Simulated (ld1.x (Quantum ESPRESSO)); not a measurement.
Building the PAW potential for erbium (Er) (LDA (PZ), fully relativistic).

ld1.x (Quantum ESPRESSO) 7.5 input, shortened:

```
&input
   title='Er', zed=68., rel=2, dft='PZ', iswitch=3,
   config='[Xe] 4f12 5d0 6s1 6p1', rel_dist='average'
 /
 &inputp
   pseudotype=3, lpaw=.true., tm=.true., lloc=-2, rcloc=0.55,
   nlcc=.false.,
   which_augfun='PSQ', rmatch_augfun_nc=.true.
 /
8
6S  1  0   1.00   0.00  3.05  3.75  0.0
6S  1  0   0.00   0.20  3.05  3.75  0.0
5P  2  1   6.00   0.00  2.55  2.95  0.0
6P  3  1   1.00   0.00  2.55  2.95  0.0
5D  3  2   0.00   0.00  2.15  2.90  0.0
5D  3  2   0.00   1.05  2.15  2.90  0.0
4F  4  3  12.00   0.00  0.55  0.65  0.0
4F  4  3   0.00   0.75  0.55  0.65  0.0
 &test
   configts(1)='4f12 5p6 5d0 6s1 6p1'
 /
```

Open shells are filled in proportion to 2j + 1 (rel_dist='average').

All-electron outer shells of the reference configuration (LDA (PZ), scalar-relativistic, ld1.x):

```tsv
shell	level (eV)	outermost node (bohr)	outermost maximum (bohr)
4d	-166.72	0.25	0.51
5s	-53.59	0.60	1.11
5p	-28.08	0.65	1.28
4f	-4.88	–	0.51
6s	-4.88	1.51	3.22
5d	-2.18	0.73	2.05
6p	-1.86	1.85	4.56
```

Does the generator finish with these settings?

No. ld1.x (Quantum ESPRESSO) 7.5 stopped with "compute_chi: chi too large beyond r_c": the function χ = (ε − T − V_loc)φ does not vanish beyond the cutoff radius.

The run behind this lasted 0.19 s of wall time on one thread (processor not recorded).
